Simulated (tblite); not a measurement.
Species: C₆H₁₄Ge.
Cartesian coordinates in Å at the GFN2-xTB level; atoms count from 1:
```xyz
21
C6H14Ge angstrom
C     -0.7401   -1.7296   -0.9319
C     -0.7907   -0.6159   -0.2154
C     -1.5691   -0.5345    1.0610
C     -0.0338    0.6152   -0.6501
C     -0.9248    1.8557   -0.7206
C      1.1600    0.8603    0.2775
Ge     2.2842   -0.7432    0.5131
H     -0.1976   -1.7853   -1.8616
H     -1.2571   -2.6258   -0.6312
H     -2.3892    0.1753    0.9636
H     -1.9837   -1.5054    1.3186
H     -0.9314   -0.2018    1.8794
H      0.3599    0.4192   -1.6545
H     -0.3703    2.6892   -1.1475
H     -1.7940    1.6652   -1.3470
H     -1.2644    2.1489    0.2702
H      0.8123    1.2001    1.2549
H      1.7707    1.6684   -0.1315
H      1.6555   -1.7688    1.3970
H      3.5925   -0.3725    1.1460
H      2.6023   -1.3978   -0.7904
```

Calculated harmonic vibrations of the isolated species, GFN2-xTB (tblite), most abundant isotopes, no scaling. Against measured fundamentals such values can be off by several per cent, at times by over 20. Modes of hydrogen on germanium can be 10 to 20 % off. One conformer, not necessarily the lowest.

Harmonic wavenumbers (cm⁻¹): 45.0, 69.7, 120.0, 149.0, 153.7, 224.9, 265.5, 273.8, 287.9, 424.0, 459.1, 483.4, 510.8, 539.5, 658.3, 713.8, 758.6, 785.4, 823.2, 864.5, 876.6, 889.9, 944.4, 968.6, 1000.7, 1028.4, 1038.0, 1086.4, 1114.6, 1154.7, 1222.3, 1292.7, 1313.9, 1321.4, 1395.7, 1409.3, 1427.7, 1462.1, 1481.5, 1483.4, 1504.0, 1510.6, 1714.9, 1980.2, 2063.6, 2088.6, 2916.1, 2943.7, 2962.2, 3001.6, 3015.9, 3024.4, 3028.6, 3035.9, 3047.3, 3090.6, 3114.6.

A = 2511, B = 1059, C = 895.4 MHz; mass 160.031 u (most abundant isotopes); point group C1, symmetry number 1.

**Question.** What is the zero-point energy?

**Answer.** Half the sum of the wavenumbers: 38283 cm⁻¹ = 109.46 kcal/mol.

**Question.** Give the ideal-gas entropy at 500 K and 1 bar in the rigid-rotor, harmonic-oscillator model (classical rotation).

**Answer.** Translation 43.71, rotation 30.83, vibration 52.18: S = 126.7 cal/(mol K).

**Question.** And Cp and H(500 K) − H(0)?

**Answer.** Cp = 60.58 cal/(mol K), of which vibrations give 52.63 (their classical limit is 57 R = 113.3); H(500 K) − H(0) = 17.49 kcal/mol without the zero-point energy, 13.51 from vibrations.

**Question.** What must be added to the electronic energy to get the Gibbs energy at 500 K and 1 bar?

**Answer.** ZPE + [H(500 K) − H(0)] − T·S = 109.46 + 17.49 − 63.37 = 63.58 kcal/mol.

**Question.** How do the functions run with temperature in this model?

**Answer.** 
| T (K) | S (cal/(mol K)) | Cp (cal/(mol K)) | H − H(0) (kcal/mol) | G − H(0) (kcal/mol) | ln q(vib) |
| --- | --- | --- | --- | --- | --- |
| 150 | 79.2 | 24.5 | 2.41 | -9.47 | 3.08 |
| 250 | 94.2 | 35.1 | 5.39 | -18.16 | 5.82 |
| 298.15 | 100.8 | 40.4 | 7.21 | -22.86 | 7.14 |
| 400 | 114.3 | 51.3 | 11.88 | -33.82 | 9.93 |
| 600 | 138.5 | 68.4 | 23.95 | -59.14 | 15.36 |
| 900 | 169.8 | 85.5 | 47.26 | -105.52 | 23.14 |

q(vib) and H(0) count from the zero-point level.

**Question.** Blend soft modes into free rotors: weight 1/[1 + (100 cm⁻¹/ν̃)⁴] for the oscillator and the rest for a rotor with moment μB/(μ + B), μ = h/(8π²ν), B = 10⁻⁴⁴ kg m². What vibrational entropy results?

**Answer.** 48.65 cal/(mol K) in place of 52.18, which changes −T·S at 500 K by +1.77 kcal/mol.

Hindered rotation and anharmonicity are outside this model. Other conformers, if any are populated, would add a mixing term that is left out. The structure is chiral; the term R ln 2 for an equal mix with its mirror image is left out.

Timing: the GFN2-xTB harmonic vibrations run behind this (21 atoms in its input) needed 1.4 s of wall time on one thread of Arm Neoverse N1. The host was shared with other jobs.
